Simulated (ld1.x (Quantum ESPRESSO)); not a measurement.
**Pseudopotential generation for aluminium: TM, revPBE, non-relativistic.**

Input for ld1.x (Quantum ESPRESSO) 7.5:

```
&input
   title='Al', zed=13., rel=0, dft='REVPBE', iswitch=3,
   config='[Ne] 3s2 3p1 3d-2',
   nld=3, rlderiv=1.00, eminld=-10.0, emaxld=5.0, deld=0.04
 /
 &inputp
   pseudotype=2, tm=.true., lloc=-1, rcloc=0.65,
   nlcc=.true.,
   file_pseudopw='Al.UPF', file_wfcaegen='ae.wfc', file_wfcncgen='nc.wfc', file_beta='beta', file_chi='chi'
 /
3
2S  1  0   2.00   0.00  0.90  0.90  0.0
2P  2  1   6.00   0.00  0.60  0.60  0.0
3D  3  2  -2.00   0.05  0.80  0.80  0.0
 &test
   configts(1)='2s2 2p6 3s2 3p1'
 /
```

Command:

```bash
ld1.x < Al.in > Al.out
```

Resulting log (shortened: banner, matrices, multipoles, cross overlaps and the repeated all-electron block are left out):

```
Program LD1 v.7.5
     --------------------------- All-electron run ----------------------------

     Al

     atomic number is 13.00
     dft =REVPBE   lsd =0 sic =0 latt =0  beta=0.20 tr2=1.0E-14
     Exchange-correlation= REVPBE
                           (   1   4   4   4   0   0   0)
     mesh =1135 r(mesh) = 100.48924 a.u. xmin = -7.00 dx = 0.01250
     1 Ry =  13.60569312 eV

     n l     nl                  e(Ry)          e(Ha)          e(eV)
     1 0     1S 1( 2.00)      -110.8410       -55.4205     -1508.0681
     2 0     2S 1( 2.00)        -7.9257        -3.9628      -107.8343
     2 1     2P 1( 6.00)        -5.1200        -2.5600       -69.6607
     3 0     3S 1( 2.00)        -0.5660        -0.2830        -7.7005
     3 1     3P 1( 1.00)        -0.1989        -0.0995        -2.7062

     final scf error:  8.5E-15 reached in  28 iterations

     Etot =    -484.622927 Ry,    -242.311464 Ha,   -6593.630830 eV

     Ekin =     483.832564 Ry,     241.916282 Ha,    6582.877394 eV
     Encl =   -1157.078071 Ry,    -578.539036 Ha,  -15742.849154 eV
     Eh   =     225.582275 Ry,     112.791138 Ha,    3069.203211 eV
     Exc  =     -36.959696 Ry,     -18.479848 Ha,    -502.862281 eV

     normalization and overlap integrals

     s(1S/1S) =  1.000000  <r> =   0.1205  <r2> =    0.0195  r(max) =   0.0789
     s(2S/2S) =  1.000000  <r> =   0.6272  <r2> =    0.4715  r(max) =   0.4954
     s(2P/2P) =  1.000000  <r> =   0.6034  <r2> =    0.4627  r(max) =   0.4317
     s(3S/3S) =  1.000000  <r> =   2.5545  <r2> =    7.6115  r(max) =   2.1118
     s(3P/3P) =  1.000000  <r> =   3.4485  <r2> =   14.3800  r(max) =   2.6447

     ------------------------ End of All-electron run ------------------------

     --------------------- Generating NC pseudopotential ---------------------

      Generating local potential from pseudized AE potential:
      Matching radius rcloc =   0.6500

      Local pseudo, rcloc= 0.644 Estimated cut-off energy=    57.49 Ry

      Computing core charge for nlcc:

       r > 0.17 : true rho core
       r < 0.17 : rho core = a sin(br)/r    a=  57.31  b=  14.31

      Integrated core pseudo-charge :   4.11

      Wfc   2S  rcut= 0.891  Using Troullier-Martins method

      Wfc   2P  rcut= 0.598  Using Troullier-Martins method

      Wfc   3D  rcut= 0.807  Using Troullier-Martins method

     ------------------- End of pseudopotential generation -------------------

     Computing logarithmic derivative in   1.00383
     Computing logarithmic derivative in   1.00383
     Computing the partial wave expansion
     R is outside the sphere for l=    0 j= 0.00
     R is outside the sphere for l=    1 j= 0.00
     R is outside the sphere for l=    2 j= 0.00

     ---------------------- Testing the pseudopotential ----------------------

     Al

     atomic number is 13.00   valence charge is 11.00
     dft =REVPBE   lsd =0 sic =0 latt =0  beta=0.20 tr2=1.0E-14
     mesh =1135 r(mesh) = 100.48924 xmin = -7.00 dx = 0.01250

     n l     nl             e AE (Ry)        e PS (Ry)    De AE-PS (Ry)
     1 0     2S   1( 2.00)       -7.92568       -7.92568        0.00000
     2 1     2P   1( 6.00)       -5.11997       -5.11997       -0.00000
     2 0     3S   1( 2.00)       -0.56598       -0.57187        0.00590  !
     3 1     3P   1( 1.00)       -0.19890       -0.19843       -0.00048

     eps = 3.9E-15  iter = 12

     Etot =    -484.622927 Ry,    -242.311464 Ha,   -6593.630830 eV
     Etotps =  -169.744639 Ry,     -84.872319 Ha,   -2309.493462 eV

     Ekin =     125.248662 Ry,      62.624331 Ha,    1704.094866 eV
     Encl =    -361.492938 Ry,    -180.746469 Ha,   -4918.361985 eV
     Ehrt =     120.465261 Ry,      60.232631 Ha,    1639.013377 eV
     Ecxc =     -28.091117 Ry,     -14.045559 Ha,    -382.199124 eV
     (Ecc =      -6.706224 Ry,      -3.353112 Ha,     -91.242832 eV)
     Epseu=     -25.874507 Ry,     -12.937253 Ha,    -352.040596 eV

     ---------------------- End of pseudopotential test ----------------------
```

ld1.x takes every shell without a wave as core, so the model core holds the 3p, 3s electrons as well and exchange and correlation see them twice. This cancels in the reference configuration, but the file is broken for other ones, and its errors say nothing about a proper core correction.

Generation and configuration tests took about 2.3 s on one core of a shared server CPU.
